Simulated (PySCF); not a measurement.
Compound: C₂H₅GeN₂P.
Structure used (PBE0-D3(BJ)/def2-SVP), in Å, numbered top down from 1:
```
atom  x, y, z in Å
N1     0.8767   -2.7201   -0.7377
C2     1.3342   -1.7298   -0.3456
C3     1.9168   -0.4743    0.1075
N4     1.2892    0.5987    0.3287
Ge5   -0.5569    0.8786    0.1446
P6    -1.8383   -1.0095    0.6083
H7     3.0140   -0.5175    0.2376
H8    -0.8713    1.9516    1.1968
H9    -0.7169    1.4527   -1.2749
H10   -1.9402   -1.4221   -0.7526
H11   -3.0299   -0.2176    0.5595
```

Jobs on this species (11 atoms, 78 electrons) with PySCF (density fitting). Hardware of each: one thread of an Arm Neoverse V1, no GPU, on a shared host. The host was shared with other jobs, so the times are rough. Peak memory is the resident size of the whole Python process, interpreter and libraries included.

```csv
level and settings,work,basis functions,SCF cycles,wall time,peak memory
CAM-B3LYP/def2-SVPD,"10 singlets by full TDDFT, 4 Tamm–Dancoff triplets, polarisability, ΔSCF ions",182,?,?,?
PBE0/def2-TZVP,"10 singlets by full TDDFT, 4 Tamm–Dancoff triplets, polarisability",239,?,?,?
BLYP/pcSseg-1,shieldings,158,14,23 s,0.92 GiB
PBE/pcSseg-1,shieldings,158,14,23 s,0.92 GiB
PBE0/STO-3G,"shieldings, charges and field gradients",52,13,5.0 s,0.36 GiB
BHandHLYP/def2-SVPD,"10 singlets by full TDDFT, 4 Tamm–Dancoff triplets, polarisability, ΔSCF ions",182,14,1.8 min,0.83 GiB
KT2/pcSseg-1,shieldings,158,14,23 s,0.92 GiB
wB97X-D/def2-SVPD,"10 singlets by full TDDFT, 4 Tamm–Dancoff triplets, polarisability, ΔSCF ions",182,14,1.8 min,0.90 GiB
CAM-B3LYP/pcSseg-1,shieldings,158,13,22 s,0.89 GiB
```

Fill in the missing figures.

- CAM-B3LYP/def2-SVPD; 10 singlets by full TDDFT, 4 Tamm–Dancoff triplets, polarisability, ΔSCF ions: 2.0 min, 0.97 GiB, 13 SCF cycles
- PBE0/def2-TZVP; 10 singlets by full TDDFT, 4 Tamm–Dancoff triplets, polarisability: 42 s, 0.95 GiB, 13 SCF cycles

What do all jobs in the table cost together?

About 7.9 min; the longest takes about 25 % of that, and about 24 times as long as the shortest.
